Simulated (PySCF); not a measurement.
# Electron correlation in At (astatine, neutral)

[Xe] 4f14 5d10 6s2 6p5, 2P determinant. Calculation: PySCF 2.14, in aug-cc-pVTZ-DK3; the spin-free X2C one-electron Hamiltonian (Gaussian nucleus). Frozen: [Xe] 4f14 5d10; 7 electrons correlated.

```tsv
level	correlation energy (mhartree)
CCSD	-117.02
(T)	-3.65
CCSD(T)	-120.67
```

Diagnostics: T1 = 0.0066, D1 = 0.0168, largest double amplitude 0.031.

Spin-orbit coupling, absent here, splits the open shell strongly.

Cost of the coupled-cluster step: about 2.8 core-seconds, for 7 correlated electrons.
